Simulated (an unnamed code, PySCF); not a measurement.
Gas-phase reaction 3 R1 → 3 P1 + P2, each structure at its B3LYP-D3(BJ)/def2-TZVP stationary point, reached from a drawn start (curvature not checked).
R1: C2H6 (SMILES CC), charge 0, multiplicity 1.
P1, CH4 (SMILES C) (charge 0, multiplicity 1):
| atom | x (Å) | y (Å) | z (Å) |
|---|---|---|---|
| C | 0.0000 | 0.0000 | 0.0000 |
| H | 0.6289 | 0.6289 | 0.6289 |
| H | -0.6289 | -0.6289 | 0.6289 |
| H | 0.6289 | -0.6289 | -0.6289 |
| H | -0.6289 | 0.6289 | -0.6289 |
P2, C3H6 (SMILES C1CC1) (charge 0, multiplicity 1):
```xyz
9

C      0.85172     0.15619     0.05996
C     -0.28234    -0.79736    -0.19454
C     -0.56932     0.64118     0.13465
H      1.40362     0.05471     0.98460
H      1.45209     0.46899    -0.78359
H     -0.44913    -1.12963    -1.21024
H     -0.49760    -1.54391     0.55792
H     -0.97870     0.86777     1.10981
H     -0.93024     1.28206    -0.65837
```

P less R. No zero-point or thermal terms.

Frozen-core correlation throughout.

Programs: unnamed code (Gaussian basis) for Hartree–Fock, density functionals and correlated methods; PySCF for the D3/D4 terms. Each number belongs to the level named beside it.

The comparison value is 24.22 kcal/mol (CCSD(T)/cc-pVQZ). It is a level with limits of its own, not the exact answer.

Problem. Order these levels by how close they come to the comparison value for the reaction energy, closest first: CAM-B3LYP-D3(BJ)/def2-TZVPP, HF/cc-pVQZ, wB97M-V/def2-TZVPP, revPBE-D4/def2-TZVPP. Give each level's value less the comparison value.

Solution. CAM-B3LYP-D3(BJ)/def2-TZVPP (0.10 kcal/mol), HF/cc-pVQZ (-0.37 kcal/mol), wB97M-V/def2-TZVPP (-0.98 kcal/mol), revPBE-D4/def2-TZVPP (-1.46 kcal/mol)

The unnamed code is an electronic-structure program.
